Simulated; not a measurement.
Th+, configuration [Rn] 5f0.25 6d1 7s1.75 (fractional occupations, a model configuration). Calculated with a radial shooting solver on a logarithmic mesh with Libxc functionals: scalar-relativistic Kohn-Sham, PBEsol, spin-unpolarised, spherical densities, finite nucleus; Fermi nuclear charge, rms radius 5.7848 fm.

Unscreened Slater integrals over Kohn-Sham orbitals (cm^-1).

| integral | value |
|---|---|
| F0(6d,6d) | 68350 |
| F2(6d,6d) | 36135 |
| F4(6d,6d) | 24032 |
| F0(6d,7s) | 58183 |
| G2(6d,7s) | 21986 |
| F0(6d,5f) | 82536 |
| F2(6d,5f) | 30337 |
| F4(6d,5f) | 17062 |
| G1(6d,5f) | 21697 |
| G3(6d,5f) | 15446 |
| G5(6d,5f) | 11422 |
| F0(6d,6p) | 80335 |
| F2(6d,6p) | 37308 |
| G1(6d,6p) | 39401 |
| G3(6d,6p) | 24764 |
| F0(7s,7s) | 52704 |
| F0(7s,5f) | 65160 |
| G3(7s,5f) | 5741.3 |
| F0(7s,6p) | 63871 |
| G1(7s,6p) | 6602.3 |
| F0(5f,5f) | 127050 |
| F2(5f,5f) | 61948 |
| F4(5f,5f) | 39863 |
| F6(5f,5f) | 29035 |
| F0(5f,6p) | 112860 |
| F2(5f,6p) | 53518 |
| G2(5f,6p) | 40470 |
| G4(5f,6p) | 29074 |
| F0(6p,6p) | 105420 |
| F2(6p,6p) | 57691 |

Derived for the open shells (J is the average intra-shell exchange parameter used in DFT+U). 5f: F4/F2 = 0.643, F6/F2 = 0.469, J = (286 F2 + 195 F4 + 250 F6)/6435 = 5089 cm^-1. 6d: Racah B = F2/49 - 5 F4/441 = 465.0 cm^-1, C = 35 F4/441 = 1907 cm^-1, C/B = 4.10, F4/F2 = 0.665, J = (F2 + F4)/14 = 4298 cm^-1.

Timing: the calculation behind this needed 0.2 s (wall time) on one thread (processor not recorded).
